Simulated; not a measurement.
Q: These are the eigenvalues of the occupied orbitals of an atom or ion with whole-number occupations (eV). All-electron calculation, Dirac Kohn-Sham, PBE, spin-unpolarised, spherical densities, point nucleus. Program: a radial shooting solver on a logarithmic mesh with Libxc functionals.

orbital  eigenvalue
1s1/2     -106893.6
2s1/2     -19713.31
2p1/2     -18983.73
2p3/2     -15732.28
3s1/2     -4916.342
3p1/2     -4586.134
3p3/2     -3843.655
3d3/2     -3316.319
3d5/2     -3163.236
4s1/2     -1223.049
4p1/2     -1076.034
4p3/2     -885.8451
4d3/2     -650.3881
4d5/2     -615.1508
4f5/2     -306.6421
4f7/2     -297.7674
5s1/2     -263.8702
5p1/2     -208.6227
5p3/2     -165.9684
5d3/2      -85.6076
5d5/2      -79.4248
6s1/2      -42.0687
6p1/2      -26.5954
6p3/2      -19.6809
7s1/2       -4.2670
6d3/2       -3.1137

Which element is it, and in what charge state? The configuration may be excited. Open shells, if any, fill j = l - 1/2 first.

A: Z = 89, actinium, charge 0: Ac in [Hg] 6p5 6d2 7s2. The list shows which subshells hold electrons but not how many an open one holds; the 1s level, -3928.3 hartree, gives Z - s = 88.6 by -(Z - s)^2/2, which with screening and relativity narrows Z to a few neighbours, and the depths of the outer levels then fix element, charge and occupations together.

Cost: the calculation behind this took 0.23 s on one thread (processor not recorded).
